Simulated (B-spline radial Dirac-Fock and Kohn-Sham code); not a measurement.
Scattering functions of Bk⁸⁸⁺

System: berkelium as Bk⁸⁸⁺ in the configuration [He] 2s2 2p5.

The run's input, task.json:

```json
{"items": [{
  "Z": 97,
  "q": 88,
  "cfg": [[1, 0, 2], [2, 0, 2], [2, 1, 5]],
  "A": 247,
  "rrms": 5.8153,
  "do": ["scatter"],
  "s": [0.0, 0.06, 0.07, 0.09, 0.11, 0.14, 0.17, 0.21, 0.26, 0.33, 0.41, 0.5, 0.62, 0.77, 0.96, 1.19, 1.47, 1.83, 2.26, 2.81, 3.48, 4.31, 5.35],
  "pz": [0, 0.1, 0.14, 0.21, 0.3, 0.43, 0.62, 0.89, 1.3, 1.8, 2.6, 3.8, 5.5, 7.8, 11.0, 16.0, 23.0, 34.0, 48.0, 69.0, 100.0],
  "hv_scatter": [2000, 5000, 8047.8, 10000, 17479.3, 50000, 100000, 200000]
}]}
```

Command: `python xray_run.py task.json out`

The computed values come from an atomic code on a B-spline grid: relativistic Hartree-Fock (Dirac-Fock) wave functions, averaged over the configuration. f₀ is the Fourier transform of the spherical electron density, S the Waller-Hartree incoherent function, and s = sin θ/λ.

```csv
s (Å⁻¹),f₀,S
0,9.000,0.000
0.06,8.999,0.001
0.07,8.999,0.001
0.09,8.999,0.002
0.11,8.998,0.002
0.14,8.997,0.004
0.17,8.996,0.006
0.21,8.993,0.008
0.26,8.990,0.013
0.33,8.983,0.021
0.41,8.974,0.032
0.5,8.961,0.048
0.62,8.941,0.073
0.77,8.909,0.113
0.96,8.859,0.174
1.19,8.784,0.265
1.47,8.674,0.400
1.83,8.502,0.607
2.26,8.257,0.900
2.81,7.888,1.331
3.48,7.376,1.912
4.31,6.683,2.671
5.35,5.790,3.601
```

f₀ starts at the number of electrons, 9. The sum of ⟨r²⟩ over the electrons is 0.02102 bohr².
